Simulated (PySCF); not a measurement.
Electron correlation in Po (polonium, neutral)

[Xe] 4f14 5d10 6s2 6p3 7s1, high-spin 5S determinant (an excited configuration). Computed with PySCF 2.14 in aug-cc-pVQZ-DK3 (10s9p7d4f2g, 118 functions), with scalar relativity by spin-free X2C-1e. Frozen: [Xe] 4f14 5d10; 6 electrons correlated.

```csv
level,correlation energy (mhartree)
CCSD,-77.23
(T),-2.78
CCSD(T),-80.01
```

Diagnostics: T1 = 0.013, D1 = 0.0424, largest double amplitude 0.031.

Spin-orbit coupling is strong in this species (close to jj coupling), so the high-spin LS determinant is a model state, not a physical level. The outer electron is Rydberg-like, and this basis confines it to a smaller radius and binds it less than a complete one would.

Cost of the coupled-cluster step: of the order of 22 core-seconds, for 6 correlated electrons.

Spin-orbit coupling is strong in this species, so the high-spin LS determinant is a model state.
